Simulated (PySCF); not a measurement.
## [RuNMe4]-: computed shieldings and shifts

[RuNMe4]-, [C4H12NRu]-.

Cartesian coordinates in Å; atom numbers follow the order of the lines, from 1:
```xyz
18

Ru    0.0021   -0.0015    0.6776
N     0.0169   -0.0099    2.2661
C     1.9837   -0.0194   -0.0707
H     2.5763    0.8428    0.2810
H     1.9209    0.0574   -1.1723
H     2.5290   -0.9501    0.1627
C     0.0191    1.9883   -0.0431
H    -0.0224    1.9372   -1.1476
H     0.9378    2.5393    0.2228
H    -0.8576    2.5719    0.2868
C    -1.9930    0.0217   -0.0290
H    -2.5353    0.9500    0.2208
H    -2.5769   -0.8427    0.3306
H    -1.9559   -0.0498   -1.1324
C    -0.0256   -1.9842   -0.0645
H    -0.9511   -2.5321    0.1830
H     0.8419   -2.5765    0.2737
H     0.0339   -1.9256   -1.1677
```

Total charge -1.

GIAO calculations in PySCF 2.14.0 with density-fitted response routines on the PBE0-D3(BJ)/def2-SVP structure: isolated species, scalar relativity only through the core potential, equivalent atoms averaged; basis pcSseg-1 (def2-TZVP on Ru).

(1) Give the isotropic shieldings (ppm) with PBE0, wB97X-D.

(2) And the chemical shifts, against references computed in the same way?

(3) Which part of the shielding of N2 depends on the functional?

## Answers

(1) 
```csv
atoms,environment,PBE0,wB97X-D
N2,nitrogen bonded to Ru,-385.9,-420.1
C3/C7/C11/C15,"carbon bonded to Ru, 3 H",173.5,176.1
H4/H5/H6/H8/H9/H10/H12/H13/H14/H16/H17/H18,hydrogen on a carbon bonded to Ru,31.34,31.52
HOMO–LUMO gap (eV),–,5.84,9.49
```

(2) 
```csv
atoms,"nucleus, reference",PBE0,wB97X-D
N2,"¹⁵N, NH3",651.6,684.0
C3/C7/C11/C15,"¹³C, TMS",10.9,8.4
H4/H5/H6/H8/H9/H10/H12/H13/H14/H16/H17/H18,"¹H, TMS",-0.07,-0.14
```

(3) Diamagnetic: PBE0 341, wB97X-D 342 ppm; paramagnetic: PBE0 -727, wB97X-D -762 ppm. The diamagnetic part, set mainly by inner electrons, hardly moves; the paramagnetic part goes with low-lying magnetically allowed excitations and carries the spread.

Ru is described by an effective core potential, so it has no shielding of its own here; spin–orbit effects on the atoms bonded to it, which can be large, are absent, and the values of these neighbours are rough. The averaged H atoms aren't alike in the static structure (σ from 31 to 33 ppm); the average presumes fast exchange among these sites. Experimental scales use liquid or dissolved standards, which lie at an offset from isolated NH3 (liquid NH3: subtract about 20 ppm). Unscaled 15N shifts of sp2 nitrogen come out 20 to 40 ppm too high even then.

Wall times with 18 atoms in the input: wB97X-D/pcSseg-1 Ru:def2-TZVP NMR shielding, 99 s; PBE0/pcSseg-1 Ru:def2-TZVP NMR shielding, 1.8 min. They ran on one thread of Intel Xeon at 2.5 GHz. Each time covers all that its run computed. The hosts were shared with other jobs.
